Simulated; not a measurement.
Results of a calculation; reference values are marked as such.
Effect of the nuclear size on neutral radium, [Rn] 7s2. Level of theory: Dirac Kohn-Sham, LDA (Slater exchange, Perdew-Wang correlation), spin-unpolarised, spherical densities, finite nucleus; Fermi nuclear charge, rms radius 5.7211 fm (a radial shooting solver on a logarithmic mesh with Libxc functionals). The rms radius is varied about that value; shifts are against it.

| rms radius (fm) | total energy shift (eV) | density at nucleus (e/bohr^3) | 1s1/2 shift (meV) | 2s1/2 shift (meV) | 5p1/2 shift (meV) | 6s1/2 shift (meV) | 6p1/2 shift (meV) | 7s1/2 shift (meV) | 7p1/2 (empty) shift (meV) |
|---|---|---|---|---|---|---|---|---|---|
| 4.8629 | -68.4 | 4.797e+06 | -26800 | -4330 | 0.650 | -9.63 | 1.54 | -0.510 | 0.513 |
| 5.3092 | -33.5 | 4.587e+06 | -13100 | -2120 | 0.315 | -4.72 | 0.752 | -0.250 | 0.251 |
| 5.7211 | 0 | 4.415e+06 | 0.000 | 0.000 | 0.000 | 0.000 | 0.000 | 0.000 | 0.000 |
| 6.2417 | 44.1 | 4.223e+06 | 17300 | 2790 | -0.406 | 6.20 | -0.988 | 0.328 | -0.330 |
| 7.117 | 122 | 3.948e+06 | 48000 | 7740 | -1.10 | 17.2 | -2.74 | 0.911 | -0.916 |

Slopes of the eigenvalues against <r^2> in GHz/fm^2, as finite differences over the two radii next to the reference (eigenvalue slopes, not the field-shift constants of lines): 1s1/2 683000, 2s1/2 110000, 5p1/2 -16.2, 6s1/2 245, 6p1/2 -39.1, 7s1/2 13.0, 7p1/2 (empty) -13.1.

Timing: 5 timed runs behind this took 0.14 to 0.18 s of wall time each (median 0.15 s), on one thread (processor not recorded).
